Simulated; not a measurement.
Input (RI-MP2/aug-cc-pVTZ):
A basis named .json is the Basis Set Exchange file of that set.

Input:
```yaml
crystal:
  periodic: [false, false, false]
  atoms:
    - {symbol: O, position_ang: [0.25400641, 0.26960197, 0.01038281]}
    - {symbol: H, position_ang: [-0.60530210, -0.16674528, -0.00407789]}
    - {symbol: H, position_ang: [0.89953523, -0.44384545, -0.02398374]}
    - {symbol: H, position_ang: [-2.32628439, -1.54622504, -0.05500082]}
basis:
  gaussian:
    orbitals: aug-cc-pVTZ
    fitting: {mean_field: def2-universal-jkfit, correlation: aug-cc-pVTZ-RIFIT.json}
total_charge: 1
magnetization: {spin_polarized: true, initial_magnetization: 2}
correlation: {method: mp2, electrons: outside_noble_gas}
```

Output:

```
Functional definition: HF
integrals: 0.02 GiB planned
131 factors; integrals over basis functions are off by at most 1.5e0 eV
244 factors; integrals over basis functions are off by at most 7.5e-1 eV
mean field: 0.14 GiB planned
mean field evaluation 1: about -2068.7875 eV, gradient 2.8e1 eV
mean field evaluation 2: about -2071.8052 eV, gradient 1.2e1 eV
mean field evaluation 4: about -2072.4384 eV, gradient 4.6e-1 eV
mean field evaluation 8: about -2072.4428 eV, gradient 1.1e-6 eV
mean field -2072.44278149 eV, -76.1608674677 hartree, gradient 1.1e-6 eV, S^2 2.007250; 0 other end points of the search recorded, 0 dependent functions left out
1 core orbitals not correlated
reference -2072.44278149 eV, -76.1608674677 hartree; 5, 3 occupied and 109, 111 virtual orbitals, 244 factors
second order -5.44614349 eV of doubles, -0.00000000 eV of singles
Total energy: -2077.88892499 eV, -76.3610095496 hartree
```

This state (charge 1, triplet) is run at the relaxed geometry of the species with charge 0 and multiplicity 2.
